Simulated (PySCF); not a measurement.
C₂H₆ClFSi₂, SMILES C1[SiH2][Si@@H](Cl)[C@H]1F.

The structure is a stationary point at B3LYP-D3(BJ)/def2-SVP. The structure was generated by enumeration; whether it is a known compound was not checked.

Two levels are set side by side: TDDFT-PBE/def2-SVPD (PySCF) and TDDFT-M06-2X/def2-SVPD (PySCF). Vertical, same geometry. The lowest singlet is HOMO→LUMO 98 % with PBE and HOMO→LUMO 95 % with the other functional; states are paired by order. Differences are taken from unrounded values.

```
quantity                               TDDFT-M06-2X  TDDFT-PBE  TDDFT-PBE minus TDDFT-M06-2X
-------------------------------------  ------------  ---------  ----------------------------
lowest singlet excitation (eV)                 5.51       4.95                         -0.56
lowest triplet excitation (TDA) (eV)           5.02       4.44                         -0.58
first bright state (f over 0.05) (eV)          6.55       5.73                         -0.82
its oscillator strength                        0.12       0.09                         -0.03
```

Functionals without exact exchange tend to place singlet excitations lower, as here. Differences between two approximate levels are no errors against the true value.

Rough cost on one machine, each run with all the roots and properties that it gave: TDDFT-M06-2X against TDDFT-PBE about 20 times.
